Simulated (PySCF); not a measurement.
The PySCF input:
```python
from pyscf import gto, scf, dft

mol = gto.M(
    atom='''
O     0.009570    0.002064    0.113389
H    -0.055794    0.763622   -0.466128
H    -0.020764   -0.780134   -0.440983
''',
    basis='cc-pvqz',
    charge=0,
    spin=0,
    verbose=5,
)

mf = dft.RKS(mol)
mf.xc = 'r2scan'
mf = mf.density_fit(auxbasis='def2-universal-jkfit')
mf.kernel()
```

What does this run give for the total energy, HOMO energy, dipole moment, Mulliken (on the basis functions themselves) charges in atom order, HOMO-LUMO gap?


```yaml
total_energy: -76.4258 Eh
HOMO energy: -7.42 eV
dipole_moment: 1.85 D
Mulliken (on the basis functions themselves) charges in atom order: O1 -0.51, H2 0.26, H3 0.26
HOMO-LUMO gap: 8.22 eV
```
